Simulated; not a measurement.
Coulomb parameter of the 5f shell of the einsteinium ion Es3+ in the model configuration [Rn] 5f9 6d1, as a second difference U = [E(n + 1) + E(n - 1) - 2 E(n)] / (1)^2 with all orbitals relaxed. "Bare": the charge of the atom changes with n. "Screened": the 6d shell takes up the change at fixed total charge, which measures U(5f,5f) + U(6d,6d) - 2 U(5f,6d). Method: Dirac Kohn-Sham, PBE, spin-unpolarised, spherical densities, point nucleus; open shells are shared between the two j in proportion to 2j + 1; computed with a radial shooting solver on a logarithmic mesh with Libxc functionals. Estimate both.

Answer. U(bare) = 15.852 eV, U(screened by 6d) = 3.133 eV.

Time and hardware: 5 timed runs behind this took 0.23 to 0.25 s of wall time each (median 0.25 s), on one thread (processor not recorded).
